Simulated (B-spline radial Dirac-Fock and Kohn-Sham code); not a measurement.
## Ionisation of each subshell: Cf⁷⁴⁺

System: the Cf⁷⁴⁺ ion in the configuration [Ar] 3d6; nuclear rms radius 5.8435 fm (A = 251).

The computed values come from an atomic code on a B-spline grid: relaxed Dirac-Fock hole states (ΔSCF) with Breit and QED corrections and a finite nucleus. Correlation energy is missing from these numbers. Energies are counted from the vacuum level.

All terms are in eV, carry their sign (relaxation lowers the binding energy) and add up to the binding energy; ⟨r⟩ is the mean radius of the orbital in the initial state.

```csv
subshell,−ε (Koopmans),relaxation,Breit,QED,binding energy,⟨r⟩ (bohr)
K,141783.4,-54.24,-597.95,-322.29,140808.9,0.012
L1,31868.3,-16.59,-77.82,-56.43,31717.5,0.051
L2,31005.9,-21.34,-127.18,-6.66,30850.7,0.041
L3,25682.4,-15.85,-63.72,-8.17,25594.6,0.052
M1,11979.6,-2.45,-18.49,-14.35,11944.3,0.129
M2,11610.7,-3.15,-29.89,-2.34,11575.4,0.121
M3,10250.3,-2.17,-14.72,-2.67,10230.8,0.138
"M4,5",9600.2,-2.99,-10.28,0.20,9587.2,0.123
```

For the deepest level, K (1s), the Breit terms make up -0.425 % of the binding energy, QED -0.229 % and orbital relaxation -0.039 %.

Going to the tabulated ground configuration of the next ion removes an electron from M4,5 (3d), computed at 9587.2 eV. NIST lists 9480 ± 90 eV as the ionisation energy of this species (theoretical), -107.17 eV from the computed value. Where a p, d or f shell is open in either ion the computed value averages over both j values and all terms, while the table refers to the lowest levels; that difference holds spin-orbit splitting (largest in heavy or highly charged ions), term energies where several electrons share open shells, and correlation, and it can reach 10 % or more.
